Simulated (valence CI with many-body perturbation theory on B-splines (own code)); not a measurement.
**Hyperfine factors and g values of Bh⁹⁴⁺**

Calculated by configuration interaction combined with many-body perturbation theory (CI+MBPT): three valence electrons over a frozen Dirac-Fock core [Ne], radial functions for each j: 11 s, 11 p, 10 d, 8 f, 5 g, 2 h, with the one-electron correlation potential Σ1, the two-electron term Σ2, the three-electron term Σ3, Breit, model QED; selected CI, second order for the rest, scaled by the run's own slope (own B-spline code, finite nucleus).

The last digits are not significant, and no measured levels were compared; by estimate large intervals hold to a few tenths of a per cent, small ones and those within an open d or f shell to about a per cent.

A/g_I is the dipole constant over the nuclear g factor μ/I (μ in nuclear magnetons, uniformly magnetised nucleus), B/Q the quadrupole constant per barn. Both hold the static response of the core; the bare values leave it out. Large factors of s and p1/2 electrons are usually good to 5 to 10 %; those of open d and f shells near neutrality can be off by tens of per cent, and small factors of p3/2, d and f electrons come from cancelling terms and can be off by a factor of two or in sign, in half-filled shells by more. B is blank for J = 1/2, where it vanishes, and for nearly pure S terms. Energies count from the lowest level.

Levels are named by their leading jj configuration (3d3/2^4 stands for four electrons in 3d with j = 3/2), which in mixed levels can hold well under half, so a name can repeat and another be missing. Letters in brackets count levels of one name in rising energy.

| Level | E (eV) | g | A/g_I (MHz) | A/g_I bare | B/Q (MHz/b) | B/Q bare |
| --- | --- | --- | --- | --- | --- | --- |
| (3s^2 3p1/2) J=1/2 | 0.0 | 0.619 | 1.98e+07 | 1.95e+07 |  |  |
| (3s 3p1/2^2) J=1/2 | 312.7 | 1.987 | 4.84e+07 | 4.76e+07 |  |  |
| (3s^2 3p3/2) J=3/2 | 2339.4 | 1.302 | 830000 | 822000 | 1850000 | 1840000 |
| (3s 3p1/2 3p3/2) J=3/2 [a] | 2597.6 | 1.566 | 8400000 | 8260000 | 1530000 | 1510000 |
| (3s 3p1/2 3p3/2) J=5/2 | 2628.2 | 1.301 | 1.41e+07 | 1.39e+07 | 1720000 | 1700000 |
| (3s 3p1/2 3p3/2) J=3/2 [b] | 2649.9 | 0.959 | 2570000 | 2540000 | 584000 | 581000 |
| (3s 3p1/2 3p3/2) J=1/2 | 2677.1 | 1.297 | -2.14e+07 | -2.10e+07 |  |  |
| (3s^2 3d3/2) J=3/2 | 2728.1 | 0.842 | -15900 | 8940 | 563000 | 564000 |
| (3s 3p1/2 3d3/2) J=3/2 [a] | 2931.0 | 0.576 | -3330000 | -3240000 | 416000 | 420000 |
| (3s 3p1/2 3d3/2) J=5/2 | 2964.1 | 0.983 | 1.39e+07 | 1.37e+07 | 276000 | 283000 |
| (3p1/2^2 3p3/2) J=3/2 | 2969.1 | 1.166 | 4420000 | 4360000 | 1210000 | 1200000 |
| (3s 3p1/2 3d3/2) J=1/2 | 3012.9 | 0.413 | -2.20e+07 | -2.16e+07 |  |  |
| (3s 3p1/2 3d3/2) J=3/2 [b] | 3038.0 | 1.246 | 9390000 | 9240000 | 666000 | 662000 |
| (3s^2 3d5/2) J=5/2 | 3146.3 | 1.172 | 216000 | 224000 | 348000 | 350000 |
| (3p1/2^2 3d3/2) J=3/2 | 3306.1 | 0.766 | 452000 | 460000 | 340000 | 347000 |
| (3s 3p1/2 3d5/2) J=5/2 [a] | 3410.4 | 1.335 | 4160000 | 4100000 | 325000 | 327000 |
| (3s 3p1/2 3d5/2) J=7/2 | 3436.4 | 1.208 | 9880000 | 9730000 | 223000 | 226000 |
| (3s 3p1/2 3d5/2) J=5/2 [b] | 3453.5 | 1.016 | 58000 | 78500 | 298000 | 299000 |
| (3s 3p1/2 3d5/2) J=3/2 | 3457.5 | 1.113 | -1.33e+07 | -1.30e+07 | 183000 | 185000 |
| (3p1/2^2 3d5/2) J=5/2 | 3780.4 | 1.172 | 143000 | 164000 | 296000 | 298000 |
| (3s 3p3/2^2) J=5/2 | 4954.9 | 1.428 | 1.04e+07 | 1.02e+07 | 138000 | 137000 |
| (3s 3p3/2^2) J=1/2 | 5016.3 | 1.940 | 4.86e+07 | 4.78e+07 |  |  |
| (3s 3p3/2^2) J=3/2 | 5027.7 | 1.172 | -8730000 | -8570000 | -115000 | -114000 |
| (3s 3p3/2 3d3/2) J=5/2 [a] | 5272.9 | 1.191 | 7820000 | 7700000 | 129000 | 128000 |
| (3p1/2 3p3/2^2) J=3/2 | 5291.5 | 1.398 | 3820000 | 3760000 | -147000 | -148000 |
| (3s 3p3/2 3d3/2) J=1/2 [a] | 5306.6 | 2.128 | 2.99e+07 | 2.94e+07 |  |  |
| (3s 3p3/2 3d3/2) J=3/2 [a] | 5311.0 | 1.224 | -1930000 | -1890000 | 123000 | 119000 |
| (3s 3p3/2 3d3/2) J=7/2 | 5317.6 | 1.177 | 7460000 | 7350000 | 2170000 | 2160000 |
| (3p1/2 3p3/2^2) J=1/2 | 5322.2 | 0.600 | 8060000 | 7950000 |  |  |
| (3s 3p3/2 3d3/2) J=5/2 [b] | 5327.4 | 1.099 | 768000 | 773000 | 1140000 | 1130000 |
| (3s 3p3/2 3d3/2) J=3/2 [b] | 5370.4 | 1.014 | 2690000 | 2660000 | -878000 | -869000 |
| (3s 3p3/2 3d3/2) J=5/2 [c] | 5387.4 | 1.003 | -44400 | -26600 | 685000 | 686000 |
| (3s 3p3/2 3d3/2) J=1/2 [b] | 5402.9 | 0.612 | 1.48e+07 | 1.46e+07 |  |  |
| (3p1/2 3p3/2 3d3/2) J=5/2 [a] | 5594.8 | 0.941 | 5000000 | 4930000 | -123000 | -120000 |
| (3p1/2 3p3/2 3d3/2) J=3/2 [a] | 5610.9 | 0.851 | 2770000 | 2740000 | -1010000 | -1000000 |
| (3p1/2 3p3/2 3d3/2) J=1/2 [a] | 5616.9 | 0.161 | 1.00e+07 | 9870000 |  |  |
| (3p1/2 3p3/2 3d3/2) J=7/2 | 5624.6 | 0.982 | 3340000 | 3300000 | 2140000 | 2130000 |
| (3s 3d3/2^2) J=3/2 | 5652.4 | 0.794 | -6070000 | -5950000 | 89600 | 87500 |
| (3p1/2 3p3/2 3d3/2) J=5/2 [b] | 5658.9 | 1.071 | 1340000 | 1330000 | 1270000 | 1270000 |
| (3p1/2 3p3/2 3d3/2) J=1/2 [b] | 5665.9 | 1.719 | 1.65e+07 | 1.62e+07 |  |  |

Timing: the calculation behind this took 82 s (wall time) on one thread of Arm Neoverse V1. The host was shared, so the time is rough.
